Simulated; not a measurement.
`[Cu][Br]` + `FC(F)(F)Cc1ccccc1` → `[Cu][c]1ccccc1` + `FC(F)(F)CBr`  (formal exchange of groups at a Cu–Br bond)

Gas-phase electronic energies from the program, PBE0-D4/def2-TZVP geometries. CCSD(T)/CBS adds triple-zeta CCSD(T) − MP2 to the extrapolated MP2 energy (def2 sets, frozen cores). Functionals use def2-TZVPP. For Br outer-core shells are correlated without core-valence functions, which leaves a few kJ/mol of doubt a bond. Scalar relativity is left out up to krypton. Each species was taken in one conformer, which may not be the lowest.

CCSD(T)/CBS gives +52.9 kcal/mol.

(1) Another level gave +54.1 kcal/mol. Which?
A. revPBE-D4/def2-TZVPP
B. LC-ωPBE/def2-TZVPP
C. RPA@PBE/def2-TZVPP
D. LDA (SPW92)/def2-TZVPP

Largest T1 diagnostic among the species: 0.026, so the coupled-cluster value is less sure than usual.

Results:

(1) B. LC-ωPBE 54.1, RPA@PBE/def2-TZVPP 45.6, revPBE-D4 42.3, LDA (SPW92) 43.7 kcal/mol.

From PBE to PBE0 (25 % exact exchange), in def2-TZVPP and without D4, ΔE moves by +8.4 kcal/mol. In def2-TZVPP, CCSD(T) changes the Hartree–Fock value by −18.8 kcal/mol (the triples alone add −3.6 kcal/mol) and MP2 changes it by −20.7 kcal/mol.

CCSD(T)/CBS has its own doubt, a few kJ/mol and more with outer-core shells, so smaller differences from it don't rank the levels.

Wall-clock times of runs on species here: PBE0-D4/def2-TZVP vibrational analysis (3 runs), 14 s to 3.6 min each. They ran on 2 to 4 threads of AMD EPYC 7R13 or Intel Xeon at 2.7 GHz, plus one NVIDIA H100 GPU for one of the runs. Shared hosts and GPUs; development build.
